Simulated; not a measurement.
C3H9Cl3NSiTa⁺, that is Ta(NSiMe3)Cl3 with one electron fewer. Total charge 1; doublet. Geometry PBE0-D4/def2-SVP, that of the neutral singlet; atoms count from 1.

```xyz
18

Ta   -2.8495   -0.5573   -0.5930
N    -1.1667   -0.2280   -0.2528
Si    0.5346    0.1046    0.1079
C     1.5339   -1.3552   -0.5073
C     0.6828    0.3030    1.9646
C     1.0000    1.6814   -0.7895
H     1.4068   -1.4883   -1.5928
H     2.6069   -1.2080   -0.3042
H     1.2167   -2.2848   -0.0099
H     1.7260    0.5084    2.2544
H     0.0589    1.1373    2.3208
H     0.3579   -0.6121    2.4836
H     0.8687    1.5675   -1.8766
H     0.3724    2.5222   -0.4559
H     2.0530    1.9440   -0.5981
Cl   -4.0052    1.3541   -0.0216
Cl   -3.4265   -2.3638    0.7179
Cl   -2.9709   -1.0250   -2.8474
```

In the def2 sets Ta takes a core potential; there is no spin–orbit coupling.

Estimate the Mulliken populations from the PBE0/def2-TZVP orbitals of the program.


| atom | charge (e) | spin (α − β) | d electrons |
| --- | --- | --- | --- |
| Ta1 | 1.29 | -0.02 | 2.81 |
| N2 | -0.41 | 0.51 | – |
| Si3 | 0.32 | 0.00 | – |
| C4 | -0.44 | 0.05 | – |
| C5 | -0.43 | 0.07 | – |
| C6 | -0.41 | 0.21 | – |
| H7 | 0.17 | 0.00 | – |
| H8 | 0.18 | 0.00 | – |
| H9 | 0.17 | 0.00 | – |
| H10 | 0.18 | 0.00 | – |
| H11 | 0.17 | 0.00 | – |
| H12 | 0.17 | 0.00 | – |
| H13 | 0.19 | 0.00 | – |
| H14 | 0.18 | 0.00 | – |
| H15 | 0.20 | 0.01 | – |
| Cl16 | -0.19 | 0.03 | – |
| Cl17 | -0.15 | 0.11 | – |
| Cl18 | -0.19 | 0.02 | – |
Mulliken values and Mayer orders depend strongly on the basis.

Where does the spin sit?

Summed by element: Ta -0.02, N 0.51, Si 0.00, C 0.32, H 0.02, Cl 0.17, of 1 unpaired in all. Largest on single atoms: N2 0.51, C6 0.21, Cl17 0.11.

And the Mayer bond orders between bonded heavy atoms (over 0.3)?

Ta1–N2 1.74 (1.75 Å); Ta1–Cl16 1.23 (2.31 Å); Ta1–Cl17 1.23 (2.31 Å); Ta1–Cl18 1.23 (2.31 Å); N2–Si3 0.97 (1.77 Å); Si3–C4 1.03 (1.87 Å); Si3–C5 1.01 (1.87 Å); Si3–C6 0.90 (1.87 Å).
